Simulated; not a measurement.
U XXXI, 62 electrons, occupied as [Xe] 4f6 6s2 (not the ground configuration). All-electron calculation, scalar-relativistic Kohn-Sham, PBE, spin-polarised, spherical densities, finite nucleus; open shells are filled with parallel spins first (spin-orbit coupling, left out, can overturn this in heavy ions); Fermi nuclear charge, rms radius 5.8571 fm. Program: a radial shooting solver on a logarithmic mesh with Libxc functionals.

Unscreened Slater integrals over Kohn-Sham orbitals (eV). They are taken over the spin-up orbitals. Empty in this configuration: 5d.

integral    value
F0(6s,6s)  25.094
F0(6s,5p)  29.082
G1(6s,5p)  3.0834
F0(6s,5s)  29.581
G0(6s,5s)  2.1155
F0(6s,4f)  32.721
G3(6s,4f)  1.6748
F0(6s,5d)  28.650
G2(6s,5d)  4.1948
F0(5p,5p)  38.766
F2(5p,5p)  20.776
F0(5p,5s)  40.115
G1(5p,5s)  26.815
F0(5p,4f)  47.356
F2(5p,4f)  15.702
G2(5p,4f)  4.5062
G4(5p,4f)  4.3324
F0(5p,5d)  37.561
F2(5p,5d)  19.836
G1(5p,5d)  25.128
G3(5p,5d)  16.063
F0(5s,5s)  41.704
F0(5s,4f)  50.157
G3(5s,4f)  5.3850
F0(5s,5d)  38.742
G2(5s,5d)  18.840
F0(4f,4f)  77.395
F2(4f,4f)  41.008
F4(4f,4f)  26.764
F6(4f,4f)  19.583
F0(4f,5d)  45.306
F2(4f,5d)  14.211
F4(4f,5d)  7.3046
G1(4f,5d)  3.9506
G3(4f,5d)  4.3421
G5(4f,5d)  3.7235
F0(5d,5d)  36.510
F2(5d,5d)  19.239
F4(5d,5d)  13.359

Derived for the open shells (J is the average intra-shell exchange parameter used in DFT+U). 4f: F4/F2 = 0.653, F6/F2 = 0.478, J = (286 F2 + 195 F4 + 250 F6)/6435 = 3.394 eV.

Run time: the calculation behind this took 0.28 s of wall time on one thread (processor not recorded).
